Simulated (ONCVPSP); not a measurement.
## Pseudopotential generation for beryllium: ONCV, PBE, scalar-relativistic.

| Quantity | Value |
| --- | --- |
| Element | beryllium |
| Generator | ONCVPSP 4.0.1 |
| Type | optimised norm-conserving Vanderbilt (ONCV) |
| Functional | PBE |
| Relativity | scalar-relativistic |
| Frozen core | [He] |
| Valence charge | 2 |
| Reference configuration | 2s2 |
| Partial waves | 2s: rc 1.75 bohr, ncon 3, nbas 6, qcut 3.3 1/bohr, local; p scattering state at 0.15 Ha: rc 1.90 bohr, ncon 4, nbas 7, qcut 3.5 1/bohr, 2 projectors, debl 3.8 Ha; d scattering state at 0.06 Ha: rc 1.75 bohr, ncon 4, nbas 7, qcut 6.2 1/bohr, 2 projectors, debl 1.4 Ha |
| Local potential | the s channel |
| Core correction | Teter function, fcfact 1.75, rcfact 1.35 |

In the p channel the program set the typed energies aside and used 0.050, 3.850 Ha.

**Question.** Does the generator finish with these settings?

**Answer.** Yes, a potential is produced and its reference levels are reproduced.

**Question.** Estimate the cutoffs (Ha) at which the residual kinetic energy of the hardest occupied pseudo-wave falls to 1 and 0.1 mHa per electron.

**Answer.** 5.3 Ha and 23 Ha. The cutoffs count occupied waves only; projector 2 of the p channel, the hardest unoccupied one, needs 43 Ha at the loose tolerance.

**Question.** Does the potential have ghost states?

**Answer.** No bound ghost flagged; no localised positive-energy state flagged.

**Question.** Tests: 2s1; 2s1.5; 2s1 2p1; 2s0 2p2. Which has the largest error in its energy relative to the reference configuration, and how large is it?

**Answer.** 2s1, with +7.6 meV (all-electron minus pseudo) on +9.55 eV.

Time and hardware: the ONCVPSP run behind this took 1.7 s of wall time on one thread (processor not recorded).
